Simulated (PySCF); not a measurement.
CH$_{3}$Cd, doublet, at a GFN2-xTB geometry (such geometries of metal compounds can be far from the true shape) (the spin is typed, not shown lowest) (core potentials on Cd); PySCF with PBE0/def2-SVPD, C-PCM(toluene).

Input for PySCF:
```python
from pyscf import gto, scf, dft, solvent

mol = gto.Mole()
mol.atom = '''
    Cd   -0.28413206   -0.17650872   -0.22797985
    C     1.43578710    0.89194067    1.15203660
    H     1.99632831    0.11099801    1.66201753
    H     0.94016567    1.54149300    1.87078524
    H     2.08712220    1.46828336    0.49801051
'''
mol.basis = 'def2-svpd'
mol.ecp = {'Cd': 'def2-svpd'}
mol.spin = 1
mol.verbose = 3
mol.build()

mf = dft.UKS(mol)
mf.xc = 'pbe0'
mf = mf.PCM()
mf.with_solvent.method = 'C-PCM'
mf.with_solvent.eps = 2.3741
mf.kernel()
mf.analyze()
```

**Question.** Predict the main parts of the log of this PySCF run.

**Answer.** 
```
WARN: PCM is an experimental feature. It is still in testing.
Features and APIs may be changed in the future.

converged SCF energy = -207.506284626174  <S^2> = 0.76408175  2S+1 = 2.0140325
**** MO energy ****
                             alpha | beta                alpha | beta
MO #1   energy= -10.2212097040954  | -10.2122409861551  occ= 1 | 1
MO #2   energy= -4.18145934408638  | -4.18007683566965  occ= 1 | 1
MO #3   energy= -2.67918995588933  | -2.67826040780851  occ= 1 | 1
MO #4   energy= -2.67918777197245  | -2.67825825079585  occ= 1 | 1
MO #5   energy= -2.67565131769741  | -2.67412186100475  occ= 1 | 1
MO #6   energy= -0.678916247390294 | -0.659716281253928 occ= 1 | 1
MO #7   energy= -0.509780179438269 | -0.507600542395786 occ= 1 | 1
MO #8   energy= -0.509779774968863 | -0.507600126460225 occ= 1 | 1
MO #9   energy= -0.509242930180469 | -0.504820680516699 occ= 1 | 1
MO #10  energy= -0.508059222300518 | -0.504815768876717 occ= 1 | 1
MO #11  energy= -0.508054389310595 | -0.502719615231228 occ= 1 | 1
MO #12  energy= -0.396167253843679 | -0.390060941568545 occ= 1 | 1
MO #13  energy= -0.396165245585945 | -0.390058909625107 occ= 1 | 1
MO #14  energy= -0.288850144270016 | -0.250511565742132 occ= 1 | 1
MO #15  energy= -0.181428604118056 | -0.078766519450383 occ= 1 | 0
MO #16  energy= -0.0086808108289133 | 0.00423403738284133 occ= 0 | 0
MO #17  energy= -0.00867207506710011 | 0.00424349772355203 occ= 0 | 0
MO #18  energy= 0.0347522364380453 | 0.0465861491454138 occ= 0 | 0
MO #19  energy= 0.0843294043808545 | 0.107083665782223  occ= 0 | 0
MO #20  energy= 0.128930636305821  | 0.139022189518826  occ= 0 | 0
MO #21  energy= 0.134771529237358  | 0.139374027396824  occ= 0 | 0
MO #22  energy= 0.134772615929434  | 0.139375148510873  occ= 0 | 0
MO #23  energy= 0.174550202250208  | 0.1769027111465    occ= 0 | 0

Dipole moment(X, Y, Z, Debye): -0.43840, -0.27223, -0.35166
```
